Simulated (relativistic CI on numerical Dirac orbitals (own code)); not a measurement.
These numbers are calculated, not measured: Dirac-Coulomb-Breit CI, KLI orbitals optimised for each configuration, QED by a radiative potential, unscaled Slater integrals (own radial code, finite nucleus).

Configurations in the expansion (outside the closed core [Ne]): 3s2 3p6 3d8, 3s2 3p5 3d9, 3s2 3p4 3d10, 3s 3p6 3d9, 3p6 3d10, 3s 3p5 3d10, 3s2 3p6 3d7 4s, 3s2 3p6 3d7 4p, 3s2 3p4 3d9 4s, 3s2 3p6 3d7 4d, 3s2 3p5 3d8 4s, 3s2 3p6 3d7 4f, 3s2 3p4 3d9 4p, 3s2 3p4 3d9 4d, 3s2 3p5 3d8 4p, 3s2 3p6 3d6 4s2, 3s 3p5 3d9 4s, 3s2 3p6 3d6 4s 4p, 3s2 3p5 3d8 4d, 3s 3p5 3d9 4p, 3s2 3p5 3d8 4f, 3s2 3p6 3d7 5s, 3s 3p6 3d8 4s, 3s2 3p6 3d6 4s 4d, 3s2 3p6 3d6 4p2, 3s 3p5 3d9 4d, 3s2 3p5 3d7 4s2, 3s2 3p6 3d7 5p, 3p6 3d9 4s, 3s2 3p6 3d6 4p 4d, 3s2 3p6 3d7 5d, 3s 3p6 3d8 4p, 3s2 3p5 3d7 4s 4p, 3s2 3p6 3d7 5f, 3s2 3p6 3d7 5g, 3p6 3d9 4p. Levels of other configurations are missing.

At this charge energies of transitions that change n are usually good to better than 1 %, and those within a shell (Δn = 0) to a few per cent.

Outline of the computed level scheme of Cf LXXIII. Lowest level of each configuration: 3s2 3p6 3d8 3F_4 at 0.00 eV; 3s2 3p5 3d9 3F°_4 at 788.23 eV; 3s2 3p4 3d10 3P_2 at 1622.15 eV; 3s 3p6 3d9 3D_3 at 2495.27 eV; 3s2 3p6 3d7 4s 5F_5 at 3217.53 eV; 3s 3p5 3d10 3P°_2 at 3287.06 eV; 3s2 3p6 3d7 4p 3F°_4 at 3375.26 eV.

Some strong electric-dipole decays among the lowest 45 levels: 3s2 3p4 3d10 1D_2 → 3s2 3p5 3d9 3F°_3 (5.4e+13 s⁻¹); 3s 3p5 3d10 1P°_1 → 3s2 3p4 3d10 3P_2 (5.0e+13 s⁻¹); 3s2 3p5 3d9 3D°_1 → 3s2 3p6 3d8 3F_2 (4.7e+13 s⁻¹); 3s2 3p5 3d9 3F°_3 → 3s2 3p6 3d8 1G_4 (3.9e+13 s⁻¹); 3s 3p6 3d9 3D_3 → 3s2 3p5 3d9 3F°_4 (3.8e+13 s⁻¹); 3s 3p5 3d10 3P°_2 → 3s2 3p4 3d10 3P_2 (3.0e+13 s⁻¹); 3s 3p6 3d9 3D_2 → 3s2 3p5 3d9 3F°_3 (2.9e+13 s⁻¹); 3s2 3p5 3d9 3F°_2 → 3s2 3p6 3d8 3F_2 (2.6e+13 s⁻¹).

LS names give the leading component of a level, which can be under half, so a name can repeat, a term be missing and a line seem to break the LS rules.

The run behind this needed 18 s on one thread (processor not recorded).
